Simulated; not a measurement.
All-electron atom: Pt in [Xe] 4f14 5d9 6s1 (the NIST ground configuration).

All-electron calculation, Dirac Kohn-Sham, PBE, spin-unpolarised, spherical densities, point nucleus; open shells fill j = l - 1/2 first. Program: a radial shooting solver on a logarithmic mesh with Libxc functionals.

Energy parts (eV):
part                       energy
total                  -501962.40
kinetic                 574539.66
electron-nucleus      -1262402.02
Hartree                 195620.30
exchange-correlation     -9720.33

Orbitals (lengths in bohr, moments of r in powers of bohr):
orbital  occ.  eigenvalue (eV)   <1/r>
1s1/2       2        -78314.52   94.03
2s1/2       2        -13746.64   23.06
2p1/2       2        -13173.27   23.00
2p3/2       4        -11444.04   18.86
3s1/2       2        -3228.569   8.463
3p1/2       2        -2971.671   8.373
3p3/2       4        -2591.537   7.295
3d3/2       4        -2164.672   7.192
3d5/2       6        -2082.758   6.945
4s1/2       2        -693.6651   3.575
4p1/2       2        -584.7388   3.464
4p3/2       4        -494.2132   3.090
4d3/2       4        -316.0586   2.884
4d5/2       6        -299.2277   2.797
5s1/2       2        -101.4889   1.433
4f5/2       6         -71.7042   2.407
4f7/2       8         -68.2508   2.373
5p1/2       2         -66.8100   1.304
5p3/2       4         -51.8955   1.166
5d3/2       4          -6.9255  0.8104
6s1/2       1          -5.6606  0.4352
5d5/2       5          -5.6010  0.7702

The highest occupied level is 5d5/2 at -5.601 eV. Summed over all electrons, <r^2> = 61.55 bohr^2, which gives a Langevin (diamagnetic) susceptibility term of -48.7 x 10^-6 cm^3/mol.

Cost: the calculation behind this took 0.25 s (wall time) on one thread (processor not recorded).
